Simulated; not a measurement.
Results of a calculation; reference values are marked as such.
Task: These are the eigenvalues of the occupied orbitals of an atom or ion with whole-number occupations (eV). Level of theory: scalar-relativistic Kohn-Sham, BLYP, spin-polarised, spherical densities, point nucleus (a radial shooting solver on a logarithmic mesh with Libxc functionals).

1s down: -94113.26
1s up: -94113.25
2s up: -17644.19
2s down: -17644.07
2p up: -15165.45
2p down: -15165.35
3s up: -4879.849
3s down: -4876.625
3p up: -4173.913
3p down: -4170.592
3d up: -3478.948
3d down: -3476.397
4s up: -1708.355
4s down: -1703.354
4p up: -1471.612
4p down: -1466.875
4d up: -1207.238
4d down: -1202.575
4f up: -920.7688
4f down: -915.6449

Which element is it, and in what charge state? The configuration may be excited. Open shells, if any, are filled with parallel spins first.

Result: Z = 84, polonium, charge +27: Po27+ in [Kr] 4d10 4f11. The list shows which subshells hold electrons but not how many an open one holds; the 1s level, -3458.6 hartree, gives Z - s = 83.2 by -(Z - s)^2/2, which with screening and relativity narrows Z to a few neighbours, and the depths of the outer levels then fix element, charge and occupations together.

Cost: the run behind this took 0.24 s of wall time on one thread (processor not recorded).
